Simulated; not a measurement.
Relaxation of [SiH3]+ (start shape: T-shaped). Method: PBE-D3(BJ)/def2-TZVP, restricted.

Input:
```yaml
crystal:
  periodic: [false, false, false]
  atoms:
    - { symbol: Si, position_ang: [-0.3679, 0.0, 0.0] }
    - { symbol: H, position_ang: [-0.3679, 0.0, 1.4717] }
    - { symbol: H, position_ang: [-0.3679, 0.0, -1.4717] }
    - { symbol: H, position_ang: [1.1038, 0.0, 0.0] }
basis:
  gaussian: { orbitals: def2-TZVP }
hamiltonian:
  xc: pbe
  dispersion: d3bj
total_charge: 1
magnetization:
  spin_polarized: false
relax:
  f_tol: 0.004
  max_steps: 150
  escape_saddle: false
```

Output:

```
[...]
integrals: 0.01 GiB planned
384 factors; their error is unknown
mean field: 0.09 GiB planned
mean field evaluation 1: about -7909.2809 eV, gradient 2.0e1 eV
mean field evaluation 2: about -7909.4602 eV, gradient 1.8e1 eV
mean field evaluation 4: about -7911.0121 eV, gradient 1.0e0 eV
mean field evaluation 8: about -7911.0061 eV, gradient 4.7e-2 eV
mean field -7911.00608318 eV, -290.7241112842 hartree, gradient 9.1e-6 eV, S^2 0.000000; 0 other end points of the search recorded, 0 dependent functions left out
the calculation of the forces begins
reference -7911.00611651 eV, -290.7241125093 hartree; 8, 8 occupied and 47, 47 virtual orbitals, 384 factors
relax step   1: F+E_penalty+E_count = -7911.04434802 eV  Δ(F+E_penalty+E_count) = +0.000e0 eV  max|allowed force component| = 2.250e0 eV/Å  Δτ_max = 0.0000 Å  (23 SCF iters, accepted)
these checks for a lower state are left out or cut short: starts, cluster_reference, orbital_swaps, neighbouring_geometries, increment
integrals: 0.01 GiB planned
384 factors; their error is unknown
mean field: 0.09 GiB planned
mean field evaluation 16: about -7911.6909 eV, gradient 7.3e0 eV
mean field -7911.91302658 eV, -290.7574408394 hartree, gradient 1.1e-5 eV, S^2 0.000000; 0 other end points of the search recorded, 0 dependent functions left out
the calculation of the forces begins
reference -7911.91306061 eV, -290.7574420901 hartree; 8, 8 occupied and 47, 47 virtual orbitals, 384 factors
relax step   2: F+E_penalty+E_count = -7911.95099897 eV  Δ(F+E_penalty+E_count) = -9.067e-1 eV  max|allowed force component| = 1.433e0 eV/Å  Δτ_max = 0.1946 Å  (29 SCF iters, accepted)
these checks for a lower state are left out or cut short: starts, cluster_reference, orbital_swaps, neighbouring_geometries, increment
integrals: 0.01 GiB planned
384 factors; their error is unknown
mean field: 0.09 GiB planned
mean field evaluation 32: about -7912.2879 eV, gradient 6.5e-6 eV
mean field -7912.28786984 eV, -290.7712160753 hartree, gradient 6.5e-6 eV, S^2 0.000000; 0 other end points of the search recorded, 0 dependent functions left out
the calculation of the forces begins
reference -7912.28790370 eV, -290.7712173197 hartree; 8, 8 occupied and 47, 47 virtual orbitals, 384 factors
relax step   3: F+E_penalty+E_count = -7912.32579595 eV  Δ(F+E_penalty+E_count) = -3.748e-1 eV  max|allowed force component| = 1.068e0 eV/Å  Δτ_max = 0.1925 Å  (24 SCF iters, accepted)
these checks for a lower state are left out or cut short: starts, cluster_reference, orbital_swaps, neighbouring_geometries, increment
integrals: 0.01 GiB planned
384 factors; their error is unknown
mean field: 0.09 GiB planned
mean field -7912.38241176 eV, -290.7746904268 hartree, gradient 1.1e-5 eV, S^2 0.000000; 0 other end points of the search recorded, 0 dependent functions left out
the calculation of the forces begins
reference -7912.38244554 eV, -290.7746916683 hartree; 8, 8 occupied and 47, 47 virtual orbitals, 384 factors
relax step   4: F+E_penalty+E_count = -7912.42047064 eV  Δ(F+E_penalty+E_count) = -9.467e-2 eV  max|allowed force component| = 3.040e-1 eV/Å  Δτ_max = 0.1139 Å  (21 SCF iters, accepted)
these checks for a lower state are left out or cut short: starts, cluster_reference, orbital_swaps, neighbouring_geometries, increment
integrals: 0.01 GiB planned
384 factors; their error is unknown
mean field: 0.09 GiB planned
mean field -7912.38995408 eV, -290.7749676019 hartree, gradient 1.1e-5 eV, S^2 0.000000; 0 other end points of the search recorded, 0 dependent functions left out
the calculation of the forces begins
reference -7912.38998796 eV, -290.7749688468 hartree; 8, 8 occupied and 47, 47 virtual orbitals, 384 factors
relax step   5: F+E_penalty+E_count = -7912.42796385 eV  Δ(F+E_penalty+E_count) = -7.493e-3 eV  max|allowed force component| = 3.038e-2 eV/Å  Δτ_max = 0.0156 Å  (22 SCF iters, accepted)
these checks for a lower state are left out or cut short: starts, cluster_reference, orbital_swaps, neighbouring_geometries, increment
integrals: 0.01 GiB planned
384 factors; their error is unknown
mean field: 0.09 GiB planned
mean field -7912.39001986 eV, -290.7749700194 hartree, gradient 7.8e-6 eV, S^2 0.000000; 0 other end points of the search recorded, 0 dependent functions left out
the calculation of the forces begins
reference -7912.39005375 eV, -290.7749712646 hartree; 8, 8 occupied and 47, 47 virtual orbitals, 384 factors
relax step   6: F+E_penalty+E_count = -7912.42802464 eV  Δ(F+E_penalty+E_count) = -6.078e-5 eV  max|allowed force component| = 1.503e-3 eV/Å  Δτ_max = 0.0018 Å  (18 SCF iters, accepted)
integrals: 0.01 GiB planned
384 factors; their error is unknown
mean field: 0.09 GiB planned
mean field evaluation 64: about -7912.3900 eV, gradient 2.6e-3 eV
mean field -7912.39001986 eV, -290.7749700194 hartree, gradient 7.8e-6 eV, S^2 0.000000; 1 other end points of the search recorded, 0 dependent functions left out
the calculation of the forces begins
reference -7912.39005375 eV, -290.7749712646 hartree; 8, 8 occupied and 47, 47 virtual orbitals, 384 factors
Total energy: -7912.42805852 eV, -290.7763679143 hartree
Atom 0 at     0.000028     0.000000     0.000000 Å, force    -0.000377    -0.000000    -0.000000 eV/Å
Atom 1 at    -0.741463    -0.000000     1.284309 Å, force     0.000869     0.000000    -0.001503 eV/Å
Atom 2 at    -0.741463    -0.000000    -1.284309 Å, force     0.000869     0.000000     0.001503 eV/Å
Atom 3 at     1.482998    -0.000000    -0.000000 Å, force    -0.001360     0.000000     0.000000 eV/Å
Dipole moment:    -0.000001     0.000000     0.000000 e Å
```

Vibrations at the relaxed geometry, end of the output:

```
these checks for a lower state are left out or cut short: stability, starts, cluster_reference, orbital_swaps, neighbouring_geometries, increment
integrals: 0.01 GiB planned
384 factors; their error is unknown
mean field: 0.09 GiB planned
mean field -7912.38999865 eV, -290.7749692397 hartree, gradient 1.8e-6 eV, S^2 0.000000; 0 other end points of the search recorded, 0 dependent functions left out
the calculation of the forces begins
reference -7912.39003253 eV, -290.7749704848 hartree; 8, 8 occupied and 47, 47 virtual orbitals, 384 factors
Total energy: -7912.42805852 eV, -290.7763679143 hartree
Atom 0 at     0.000028     0.000000     0.000000 Å, force    -0.000380     0.000000     0.000000 eV/Å
Atom 1 at    -0.741463     0.000000     1.284309 Å, force     0.000868    -0.000000    -0.001505 eV/Å
Atom 2 at    -0.741463     0.000000    -1.284309 Å, force     0.000868    -0.000000     0.001505 eV/Å
Atom 3 at     1.482998     0.000000     0.000000 Å, force    -0.001357    -0.000000    -0.000000 eV/Å
Dipole moment:     0.000001    -0.000000     0.000000 e Å
Vibrations: 806.98 904.74 904.75 2195.91 2279.94 2280.01 cm⁻¹, zero-point energy 0.581010 eV
```

Outcome: the intended bonds are there, in a shape that is trigonal planar; minimum. Bonds are judged by distance (1.2 times the sum of covalent radii, 1.32 for bridging hydrogen, 1.5 where pieces are held stiffly; atoms across a flat four-ring of two O, N, S or halogen bridges, and doubly bridged s-block atoms, are not joined).
